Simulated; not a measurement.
`[SiH3]B1CO1` + `O[SiH2]F` → `F[SiH2]O[SiH3]` + `B1CO1` at 700 K and 1 bar (cleavage of the Si–B bond).

Calculated with an electronic-structure code (gas phase, PBE0-D4/def2-TZVP geometries, no zero-point term in ΔE). CCSD(T)/CBS adds triple-zeta CCSD(T) − MP2 to the extrapolated MP2 energy (def2 sets, frozen cores). Each species was taken in one conformer, which may not be the lowest.

```csv
species,CCSD(T)/CBS energy (Eh),H − E (kJ/mol),S (J/(mol·K))
`[SiH3]B1CO1`,-430.07962,219.6,412.2
`O[SiH2]F`,-465.96250,137.3,346.2
`F[SiH2]O[SiH3]`,-756.28164,203.1,455.6
`B1CO1`,-139.80191,150.0,304.8
```

H − E and S are ideal-gas, rigid-rotor, harmonic terms from PBE0-D4/def2-TZVP, for one conformer and one mirror image of each species. 1 Eh = 2625.50 kJ/mol, R = 8.31446 J/(mol·K).

Task: By hand: ΔE, ΔH, ΔS and ΔG.

Result: ΔE = (-756.28164) + (-139.80191) − (-430.07962) − (-465.96250) = -0.04143 Eh = -108.8 kJ/mol. Δ(H − E) = 203.1 + 150.0 − 219.6 − 137.3 = -3.8, so ΔH = -112.6 kJ/mol. ΔS = 455.6 + 304.8 − 412.2 − 346.2 = 2.0 J/(mol·K). ΔG = -112.6 − 700 × (2.0)/1000 = -114.0 kJ/mol.

Task: By hand: the equilibrium constant, and the temperature at which ΔG would vanish if ΔH and ΔS stayed fixed.

Result: log₁₀ K = −ΔG/(RT ln 10) = 8.5. ΔH and −TΔS have one sign here, so there is no such temperature. One of them is within its doubt of zero, so this could turn.

The number of gas molecules stays the same, so ΔS is small and ΔH decides. A doubt of 5 kJ/mol in ΔE shifts log₁₀ K by 0.4 here. Other conformers and mirror images would add mixing entropy, several J/(mol·K) or more a flexible species. Modes under 60 cm⁻¹, often nearly free rotors, make the harmonic entropy too high. These are equilibria of isolated gas molecules and say nothing of rates. Largest T1 diagnostic: 0.016 (customary marks: 0.02 for closed shells, 0.045 for open ones).

Wall times of runs on species here (6 to 9 atoms): PBE0-D4/def2-TZVP relaxation (4 runs), 10 to 56 s each; PBE0-D4/def2-TZVP vibrational analysis (4 runs), 29 s to 2.1 min each. They ran on 2 threads of Arm Neoverse V1 or Arm Neoverse V2 (where recorded). Some hosts were shared, and the program was a development build.
